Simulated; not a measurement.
Initial-state core-level shifts of the einsteinium ion Es+ when its valence configuration changes from [Rn] 5f11 7s1. All-electron calculation, Dirac Kohn-Sham, BLYP, spin-unpolarised, spherical densities, finite nucleus; open shells fill j = l - 1/2 first; Fermi nuclear charge, rms radius 5.85 fm (estimated from 0.836 A^(1/3) + 0.57 fm). Program: a radial shooting solver on a logarithmic mesh with Libxc functionals. Shifts are changes of the shell-averaged eigenvalues in eV (positive: less bound); the change of the density at the nucleus, which sets a Mossbauer isomer shift, is in e/bohr^3, on a base of 1.121e+07.

| valence | 1s | 4f | 5s | 5p | density at nucleus |
|---|---|---|---|---|---|
| 5f12 | +5.043 | +5.527 | +5.524 | +5.480 | -414 |
| 5f11 7p1 | -1.133 | -1.117 | -1.120 | -1.122 | -268 |
| 5f10 7s1 7p1 | -7.300 | -7.910 | -7.845 | -7.764 | +270 |
| 5f10 6d1 7p1 | -5.861 | -6.433 | -6.358 | -6.269 | -107 |
| 5f11 6d1 | +0.967 | +0.997 | +1.012 | +1.022 | -297 |
| 5f10 6d1 7s1 | -4.781 | -5.363 | -5.287 | -5.197 | +188 |
| 5f9 6d2 7s1 | -9.842 | -11.100 | -10.884 | -10.670 | +399 |
| 5f10 7s2 | -6.195 | -6.813 | -6.747 | -6.666 | +568 |
| 5f10.5 7s1.5 | -2.984 | -3.278 | -3.254 | -3.219 | +265 |

Run times: 10 timed runs behind this took 0.26 to 0.32 s of wall time each (median 0.3 s), on one thread (processor not recorded).
